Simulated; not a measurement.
Reaction (redistribution): `C[Si](F)(P)Cl` + `CC[O][AlH][F]` → `CCO[Si](C)(F)Cl` + `[F][AlH][PH2]`

Gas-phase electronic energies from the program, PBE0-D4/def2-TZVP geometries. CCSD(T)/CBS is the MP2 limit (def2-TZVPP, def2-QZVPP) plus CCSD(T) − MP2 in def2-TZVPP, frozen cores. Functionals use def2-TZVPP. B3LYP here is the variant with VWN-RPA as its local correlation; programs differ in this. Each species was taken in one conformer, which may not be the lowest.

`C[Si](F)(P)Cl`:

Cartesian coordinates in Å:
```
C 0.495 1.453 0.075
Si -0.386 -0.101 -0.396
F -1.902 0.010 0.097
P 0.602 -1.949 0.391
Cl -0.452 -0.275 -2.440
H -0.012 2.318 -0.358
H 0.512 1.568 1.162
H 1.524 1.434 -0.290
H 0.134 -1.703 1.711
H -0.515 -2.756 0.048
```

`CC[O][AlH][F]`:

Cartesian coordinates in Å:
```
C -0.564 0.777 -1.340
C -0.290 -0.504 -0.586
O -0.286 -0.279 0.799
Al 0.825 -0.363 2.047
F 0.302 0.040 3.552
H -0.614 0.585 -2.414
H -1.513 1.211 -1.019
H 0.226 1.511 -1.160
H 0.665 -0.936 -0.917
H -1.069 -1.241 -0.811
H 2.318 -0.802 1.850
```

`CCO[Si](C)(F)Cl`:

Z-matrix (Å, degrees):
```
C
C 1 1.508
H 1 1.093 2 110.2
H 1 1.092 2 110.7 3 -119.9
H 1 1.092 2 110.5 3 119.9
O 2 1.423 1 110.2 3 -177.1
H 2 1.093 1 110.9 3 -58.6
H 2 1.096 1 110.4 3 60.6
Si 6 1.614 2 127.1 1 -117.0
C 9 1.835 6 109.9 2 172.0
F 9 1.593 6 110.1 2 -66.4
Cl 9 2.053 6 109.9 2 48.5
H 10 1.091 9 110.4 6 -61.4
H 10 1.092 9 110.0 6 58.4
H 10 1.092 9 110.5 6 178.4
```

`[F][AlH][PH2]`:

```xyz
6

F     1.167    1.253    1.414
Al    0.819    0.470    0.002
P    -1.397   -0.063   -0.394
H     2.012    0.229   -1.001
H    -1.035   -1.323   -0.946
H    -1.565   -0.566    0.925
```

| level | ΔE (kJ/mol) |
| --- | --- |
| B3LYP-D4 | -12.0 |
| SCS-MP2/def2-TZVPP | -12.8 |

Q: What does CCSD(T)/CBS give? (An estimate is asked.)

A: Computed: -15.4 kJ/mol. The listed levels differ from it by 3.4, 2.6 kJ/mol.

Largest T1 diagnostic among the species: 0.014.

In def2-TZVPP, CCSD(T) changes the Hartree–Fock value by +4.7 kJ/mol (the triples alone add +0.5 kJ/mol) and MP2 changes it by +8.2 kJ/mol. From PBE to PBE0 (25 % exact exchange), in def2-TZVPP and without D4, ΔE moves by −4.1 kJ/mol.

CCSD(T)/CBS has its own doubt, a few kJ/mol and more with outer-core shells, so smaller differences from it don't rank the levels.

Wall times of runs on species here (6 to 15 atoms): PBE0-D4/def2-TZVPP single point (4 runs), 1.4 to 4.6 s each on 2 to 4 threads, plus one NVIDIA H100 GPU for one of the runs; MP2/def2-QZVPP single point (4 runs), 6 to 36 s each on 2 to 4 threads, plus one NVIDIA H100 GPU for one of the runs; PBE0-D4/def2-TZVP relaxation (4 runs), 11 to 83 s each on 2 to 4 threads, plus one NVIDIA H100 GPU for one of the runs; PBE0-D4/def2-TZVP vibrational analysis (3 runs), 34 s to 2.9 min each on 2 to 4 threads. They ran on various AMD EPYC, Arm Neoverse and Intel Xeon processors. The hosts and some GPUs were shared, and the program was a development build.
